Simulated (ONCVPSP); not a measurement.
## How hard is this Tm ONCV potential?

thulium (Tm), optimised norm-conserving Vanderbilt (ONCV), made with ONCVPSP 4.0.1 (PBE, scalar-relativistic). Core [Kr] 4d10, reference 4f13 5s2 5p6 6s1.5 6p0.5. Waves: 5s+6s: rc 1.90 bohr, ncon 4, nbas 9, qcut 8.4 1/bohr, 3 projectors, debl 2.8 Ha; 5p+6p: rc 2.35 bohr, ncon 3, nbas 6, qcut 5.8 1/bohr, 2 projectors; d scattering state at 0.14 Ha: rc 2.60 bohr, ncon 3, nbas 6, qcut 3.5 1/bohr, 1 projector; 4f: rc 1.30 bohr, ncon 4, nbas 9, qcut 12.6 1/bohr, 2 projectors, debl 2 Ha. Local part: polynomial inside 0.95 bohr (lpopt 1, dvloc0 2 Ha). Core correction: Teter function, fcfact 2.5, rcfact 1.45.

In the d channel the program set the typed energies aside and used 0.050 Ha.

Q: For each optimised wave give the share of its norm inside rc, the residual kinetic energy above qcut (Ha) and the cutoffs (Ha) for errors of 10, 1, 0.1 and 0.01 mHa per electron.

A:

| wave | norm inside rc | residual KE | 10 mHa | 1 mHa | 0.1 mHa | 0.01 mHa |
| --- | --- | --- | --- | --- | --- | --- |
| 5s | 0.932 | 5.8e-09 | 15.1 | 19.7 | 23.7 | 27.0 |
| 6s | 0.044 | 3.1e-09 | 10.7 | 16.7 | 21.5 | 25.5 |
| s projector 3 | 0.105 | 3.4e-08 | 15.8 | 21.2 | 25.5 | 29.0 |
| 5p | 0.935 | 8.1e-08 | 6.7 | 8.9 | 10.8 | 12.5 |
| 6p | 0.026 | 2.8e-08 | 3.9 | 6.3 | 8.3 | 10.0 |
| d projector 1 | 0.091 | 5.6e-04 | 3.7 | 5.6 | 15.6 | 26.5 |
| 4f | 0.873 | 1.4e-04 | 63.8 | 71.9 | 101.0 | not reached |
| f projector 2 | 0.047 | 6.7e-05 | 59.2 | 69.7 | 77.9 | 164.6 |

The occupied waves need 72 Ha and 101 Ha for 1 and 0.1 mHa. Note: no bound ghost flagged; GHOST(+) flagged for s at 85.4 eV, p at 118.1 eV, d at 186.3 eV. Tests left out (the all-electron energies of this program are off by 10 to 40 meV for near-neutral 4f atoms).

Run time: the ONCVPSP run behind this took 6.6 s of wall time on one thread (processor not recorded).
